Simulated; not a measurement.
Values are calculated unless marked as measured or tabulated.
Excited configurations of No+: one electron is placed in a higher orbital outside [Rn] 5f14. The ground configuration is [Rn] 5f14 7s1. Level of theory: scalar-relativistic Kohn-Sham, r2SCAN, spin-polarised, spherical densities, finite nucleus; open shells are filled with parallel spins first (spin-orbit coupling, left out, can overturn this in heavy ions); meta-GGA in the generalised Kohn-Sham scheme; Fermi nuclear charge, rms radius 5.9 fm (estimated from 0.836 A^(1/3) + 0.57 fm) (a radial shooting solver on a logarithmic mesh with Libxc functionals). Excitation = E - E(ground); binding = E(ion) - E, where the ion is the core of charge +2; n* = 2/sqrt(2 binding) in atomic units, and the quantum defect is n - n*.

outer orbital  excitation (eV)  binding (eV)     n*  <r> (bohr)
6d                       3.924         8.853  2.479       3.175
6f                       9.373         3.404  3.998       8.967
7p                       4.656         8.121  2.589       4.797
7d                       8.287         4.490  3.482       7.880
7f                      10.516         2.261  4.906       15.44

The Delta-SCF ionisation energy is 12.777 eV (NIST Atomic Spectra Database: 12.93 eV, theoretical). Self-interaction in the functional shifts the binding energies and quantum defects, so they are the method's values and not measured ones.

Time and hardware: 7 timed runs behind this took 0.32 to 0.7 s of wall time each (median 0.35 s), on one thread (processor not recorded).
